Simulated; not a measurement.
**What each rung costs, and what it gives**

Saddle point of CH8BNO, closed shell (CH₅BO ([BH2][O][CH3]) + NH₃ → BNH₄ ([BH2][NH2]) + CH₄O ([CH3][OH]); bonds formed: O2–H6; dative contacts that become bonds: B1–N7; bonds broken: B1–O2, H6–N7), PBE0-D4/def2-TZVP structure:

B1  (-0.690, -0.252, 0.748)
O2  (0.643, 0.487, 0.264)
C3  (0.559, 1.425, -0.789)
H4  (-0.816, -0.110, 1.936)
H5  (-1.615, 0.096, 0.054)
H6  (0.777, -0.647, -0.006)
N7  (-0.088, -1.631, 0.322)
H8  (0.056, 2.323, -0.428)
H9  (1.569, 1.687, -1.112)
H10  (-0.008, 1.026, -1.637)
H11  (0.176, -2.268, 1.060)
H12  (-0.564, -2.136, -0.411)
(Å)

Barriers are electronic and count from the start structure reached by relaxing down the imaginary mode.

Computed with an electronic-structure code (basis: as named in each row); correlated methods freeze the cores. B3LYP uses VWN-RPA correlation. Extrapolation: Hartree–Fock as exp(−7.88 √X), correlation as X^−2.97.

Times are rough, for one single point on 4 threads of a shared host (Arm Neoverse V1).

The estimate by CCSD(T) at an estimated basis limit (MP2 extrapolated from triple and quadruple zeta, plus CCSD(T) − MP2 in triple zeta) is 23.46 kcal/mol.

```csv
method,basis,time (s),barrier (kcal/mol),method less estimate
HF,STO-3G,under 1,20.65,-2.82
PBE-D4,STO-3G,under 1,-1.18,-24.64
SPW92,def2-SVP,under 1,13.52,-9.94
B3LYP-D4,6-31G,under 1,19.10,-4.36
PBE-D4,def2-SVP,under 1,17.52,-5.95
PBE0-D4,def2-SVP,under 1,20.28,-3.19
SPW92,def2-TZVPP,under 1,15.50,-7.97
PBE-D4,def2-TZVPP,2,19.26,-4.20
BLYP-D4,def2-TZVPP,2,21.31,-2.15
B3LYP-D4,def2-TZVPP,2,23.04,-0.42
BHLYP-D4,def2-TZVPP,2,26.20,2.73
PBE0-D4,def2-TZVPP,2,21.76,-1.71
CAM-B3LYP-D4,def2-TZVPP,2,22.88,-0.59
CCSD(T),def2-SVP,3,23.65,0.19
r2SCAN0-D4,def2-TZVPP,3,23.08,-0.38
wB97M-V,def2-SVP,3,20.98,-2.48
r2SCAN-D4,def2-TZVPP,3,21.43,-2.03
B2PLYP,def2-TZVPP,4,23.15,-0.31
RPA on PBE,def2-TZVPP,4,22.75,-0.71
PBE-QIDH,def2-TZVPP,4,23.04,-0.43
wB97X-V,def2-TZVPP,6,23.08,-0.38
B97M-V,def2-TZVPP,6,25.18,1.72
wB97M-V,def2-TZVPP,6,22.82,-0.65
MP2,def2-QZVPP,17,22.15,-1.32
CCSD(T),def2-TZVPP,83,23.45,-0.02
```

All methods are single points on the PBE0-D4 structures; a negative value means that the method puts the saddle structure below the start.

T1 diagnostic: at most 0.012.

Labels in which every atom is bracketed show which atoms are joined, not bond orders.
